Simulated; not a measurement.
Reactions of `O[Si](F)([SiH3])Cl`.

Calculated with an electronic-structure code (gas phase, PBE0-D4/def2-TZVP geometries, no zero-point term in ΔE). CBS: MP2 limit from def2 TZ/QZ plus the TZ coupled-cluster correction, frozen cores. This one scheme is used for every species, atoms too. For atomizations the MP2-based limit and the directly extrapolated one differ by several kJ/mol either way, and by 10 to 25 for some Ge, Se and Sn compounds, so smaller differences from it don't rank the levels. DFT in def2-TZVPP. No spin–orbit coupling; open shells (•) take unrestricted orbitals. Spin–orbit coupling would lower the free atoms: a little for Cl, F, O, Si. For Br outer-core shells are correlated without core-valence functions, so the limit isn't a true one: a few kJ/mol of doubt a bond, and 10 to 20 or more in all where bonds break to atoms. Scalar relativity is left out up to krypton. Each species was taken in one conformer, which may not be the lowest.

```
                                                                           reaction  CCSD(T)/CBS(def2) (kcal/mol)
                                `O[Si](F)([SiH3])Cl` → `[OH]`• + `F[Si]([SiH3])Cl`•                             ?
                                       `O[Si](F)([SiH3])Cl` → `O[Si]Cl` + `F[SiH3]`                          37.2
                                     `O[Si](F)([SiH3])Cl` → F• + `O[Si]([SiH3])Cl`•                         159.1
                                `O[Si](F)([SiH3])Cl` + NH₃ → `N[Si](O)(F)Cl` + SiH₄                         -18.5
                            `O[Si](F)([SiH3])Cl` + NH₃ → `N[Si](F)([SiH3])Cl` + H₂O                          10.9
                            `O[Si](F)([SiH3])Cl` + H₂S → `O[Si]([SiH3])(S)Cl` + H–F                          19.9
`O[Si](F)([SiH3])Cl` + `CO[Si](O)(Cl)Br` → `CO[Si](O)([SiH3])Cl` + `O[Si](F)(Cl)Br`                             ?
                                       `O[Si](F)([SiH3])Cl` → `O[Si]F` + `[SiH3]Cl`                          35.4
                           `O[Si](F)([SiH3])Cl` + HCl → `O[Si]([SiH3])(Cl)Cl` + H–F                             ?
                                `O[Si](F)([SiH3])Cl` → Cl• + F• + 4 H• + O• + 2 Si•                         757.9
```

(1) Fill in the missing values. (Best estimate.)

Largest T1 diagnostic: 0.015, for `F[Si]([SiH3])Cl`•.

Results:

(1) The calculation gave: `O[Si](F)([SiH3])Cl` → `[OH]`• + `F[Si]([SiH3])Cl`•: +135.4 kcal/mol; `O[Si](F)([SiH3])Cl` + `CO[Si](O)(Cl)Br` → `CO[Si](O)([SiH3])Cl` + `O[Si](F)(Cl)Br`: +2.4 kcal/mol; `O[Si](F)([SiH3])Cl` + HCl → `O[Si]([SiH3])(Cl)Cl` + H–F: +10.3 kcal/mol.

Wall-clock times of runs on species here (2 to 13 atoms): PBE0-D4/def2-TZVPP single point (21 runs), 0.15 to 9 s each on 2 to 4 threads, plus one NVIDIA H100 GPU for 2 of the runs; CCSD(T)/def2-TZVPP single point (21 runs), 0.25 s to 3.4 min each on 2 to 4 threads, plus one NVIDIA H100 GPU for 2 of the runs; PBE0-D4/def2-TZVP relaxation (21 runs), 0.6 to 78 s each on 2 to 4 threads, plus one NVIDIA H100 GPU for 2 of the runs; PBE0-D4/def2-TZVP vibrational analysis (19 runs), 0.8 s to 2.4 min each on 2 to 4 threads. They ran on various AMD EPYC, Arm Neoverse and Intel Xeon processors (where recorded). Some hosts and some GPUs were shared with other jobs. The program was a development build.
